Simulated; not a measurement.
C₂H₈AlN⁺, that is AlH2(NMe2) with one electron fewer. Charge 1, multiplicity 2. Geometry PBE0-D4/def2-SVP, that of the neutral singlet; atoms count from 1.

```xyz
12

Al    0.139   -1.002    1.564
H     1.483   -0.868    2.399
H    -1.091   -1.929    1.947
N     0.006   -0.041    0.066
C    -1.151   -0.062   -0.795
C     1.043    0.840   -0.414
H    -1.611    0.941   -0.894
H    -1.922   -0.744   -0.403
H    -0.897   -0.400   -1.820
H     1.909    0.835    0.266
H     1.404    0.544   -1.419
H     0.689    1.887   -0.497
```

Problem. Estimate the Mulliken populations from the PBE0/def2-TZVP orbitals of the program.

Solution. 
```json
{"atom": "Al1", "charge (e)": "0.39", "spin (α − β)": "0.03"}
{"atom": "H2", "charge (e)": "-0.02", "spin (α − β)": "0.00"}
{"atom": "H3", "charge (e)": "-0.02", "spin (α − β)": "0.00"}
{"atom": "N4", "charge (e)": "0.06", "spin (α − β)": "0.81"}
{"atom": "C5", "charge (e)": "-0.35", "spin (α − β)": "-0.04"}
{"atom": "C6", "charge (e)": "-0.35", "spin (α − β)": "-0.04"}
{"atom": "H7", "charge (e)": "0.22", "spin (α − β)": "0.06"}
{"atom": "H8", "charge (e)": "0.21", "spin (α − β)": "0.00"}
{"atom": "H9", "charge (e)": "0.22", "spin (α − β)": "0.06"}
{"atom": "H10", "charge (e)": "0.21", "spin (α − β)": "0.00"}
{"atom": "H11", "charge (e)": "0.22", "spin (α − β)": "0.06"}
{"atom": "H12", "charge (e)": "0.22", "spin (α − β)": "0.06"}
```
Mulliken values depend strongly on the basis.

Problem. Where does the spin sit?

Solution. Summed by element: Al 0.03, H 0.24, N 0.81, C -0.08, of 1 unpaired in all. Largest on single atoms: N4 0.81, H7 0.06, H11 0.06.

Problem. And the Mayer bond orders between heavy atoms (over 0.3)?

Solution. Al1–N4 0.84 (1.79 Å); N4–C5 1.00 (1.44 Å); N4–C6 1.00 (1.44 Å).
